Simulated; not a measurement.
Reaction (substitution at a C–Zn bond): `[CH3][Zn][F]` + `O[SiH2]S[SiH2]F` → `CO[SiH2]S[SiH2]F` + `[F][ZnH]`

Computed with an electronic-structure code on PBE0-D4/def2-TZVP structures; ΔE is electronic, products minus reactants. CCSD(T)/CBS is the MP2 limit (def2-TZVPP, def2-QZVPP) plus CCSD(T) − MP2 in def2-TZVPP, frozen cores. DFT in def2-TZVPP. Scalar relativity is left out up to krypton. Each species was taken in one conformer, which may not be the lowest.

```tsv
species	ωB97X-V energy (Eh)
`[CH3][Zn][F]`	-1919.03029
`O[SiH2]S[SiH2]F`	-1155.32234
`CO[SiH2]S[SiH2]F`	-1194.61980
`[F][ZnH]`	-1879.70235
```

Task: Work out ΔE.

Result: ΔE = (-1194.61980) + (-1879.70235) − (-1919.03029) − (-1155.32234) = 0.03048 Eh = +19.1 kcal/mol. CCSD(T)/CBS gives +22.2 kcal/mol.

Largest T1 diagnostic among the species: 0.018.

The D4 term adds −2.2 kcal/mol with B3LYP and −1.3 kcal/mol with PBE0; it sums over pairs of atoms, weighted by their polarisabilities, and B3LYP, whose exchange is more repulsive, gets the larger term. In def2-TZVPP, CCSD(T) changes the Hartree–Fock value by +3.8 kcal/mol (the triples alone add +0.3 kcal/mol) and MP2 by +6.3 kcal/mol.

B3LYP here is the variant with VWN-RPA as its local correlation; programs differ in this.

Wall times of runs on species here: CCSD(T)/def2-TZVPP single point (2 runs), 4.1 s to 2.6 min each. They ran on 2 to 4 threads of AMD EPYC 7R13 or Arm Neoverse V1, plus one NVIDIA H100 GPU for one of the runs. Shared hosts and GPUs; development build.
